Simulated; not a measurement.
Reaction (ligand exchange at the Sb–C bond): `[OH][SbH][CH2][SiH3]` + HBr → `[OH][SbH][Br]` + `C[SiH3]`

Program: an electronic-structure code. Geometries: PBE0-D4/def2-TZVP. ΔE: electronic, gas phase. CCSD(T)/CBS is the MP2 limit (def2-TZVPP, def2-QZVPP) plus CCSD(T) − MP2 in def2-TZVPP, frozen cores. This one scheme is used for every species. Functionals use def2-TZVPP. Elements past krypton have def2 core potentials. For Br, Sb outer-core shells are correlated without core-valence functions, which leaves a few kJ/mol of doubt a bond. Scalar relativity is left out up to krypton. One conformer a species, not always the lowest.

`[OH][SbH][CH2][SiH3]`:

```xyz
11

O    -0.567    1.983   -0.433
Sb   -0.881    0.497   -1.701
C    -0.285   -1.051   -0.327
Si    0.614   -0.412    1.189
H    -1.365    2.503   -0.311
H     0.696    0.623   -2.361
H    -1.176   -1.608   -0.027
H     0.366   -1.738   -0.876
H     1.762    0.447    0.807
H    -0.305    0.333    2.085
H     1.142   -1.578    1.955
```

HBr:

Z-matrix (Å, degrees):
```
Br
H 1 1.420
```

`[OH][SbH][Br]`:

Cartesian coordinates in Å:
```
O -0.758 -0.996 -0.315
Sb -0.320 0.849 0.163
Br 2.137 0.849 -0.393
H -1.002 -1.074 -1.241
H -0.056 0.371 1.785
```

`C[SiH3]`:

Cartesian coordinates in Å:
```
C -0.135 0.927 0.312
Si 0.121 -0.829 -0.279
H 0.706 1.560 0.022
H -0.226 0.960 1.400
H -1.044 1.352 -0.118
H 0.247 -0.873 -1.761
H -1.028 -1.690 0.115
H 1.359 -1.408 0.310
```

```csv
species,revPBE-D4 energy (Eh)
`[OH][SbH][CH2][SiH3]`,-647.32298
HBr,-2574.53963
`[OH][SbH][Br]`,-2890.73582
`C[SiH3]`,-331.16839
```

Problem. Work out ΔE.

Solution. ΔE = (-2890.73582) + (-331.16839) − (-647.32298) − (-2574.53963) = -0.04160 Eh = -26.1 kcal/mol. CCSD(T)/CBS gives -24.7 kcal/mol.

Problem. What do rigid-rotor, harmonic-oscillator terms from PBE0-D4/def2-TZVP frequencies (298.15 K, 1 bar) make of the CCSD(T)/CBS value? (An estimate is asked.)

Solution. The calculation gave: ΔZPE = +2.5 kcal/mol, ΔH = -22.8 kcal/mol, ΔS = 10 J/(mol·K), ΔG = -23.5 kcal/mol.

Largest T1 diagnostic among the species: 0.014.

Leaving LDA and LC-ωPBE aside and taking each functional with its dispersion term where it has one, the values, not all of them listed here, spread over 2.1 kcal/mol, from BLYP-D4 to PBE-QIDH. LDA lies +3.2 kcal/mol from PBE without D4. From BLYP to BHLYP (50 % exact exchange), in def2-TZVPP and without D4, ΔE moves by +1.3 kcal/mol.

Wall-clock times of runs on species here (2 to 11 atoms): BLYP-D4/def2-TZVPP single point (4 runs), 0.44 to 2.8 s each on 2 to 4 threads; LC-wPBE/def2-TZVPP single point (4 runs), 0.55 to 3.1 s each on 2 to 4 threads; PBE0-D4/def2-TZVPP single point (4 runs), 0.5 to 3.9 s each on 2 to 4 threads; CCSD(T)/def2-QZVPP single point, 6.5 s on 2 threads; MP2/def2-QZVPP single point (2 runs), 13 to 26 s each on 2 to 4 threads; PBE0-D4/def2-TZVP vibrational analysis (4 runs), 3.5 s to 2.9 min each on 2 to 4 threads. They ran on various AMD EPYC and Arm Neoverse processors. The hosts were shared, so the times are rough. The program was a development build.
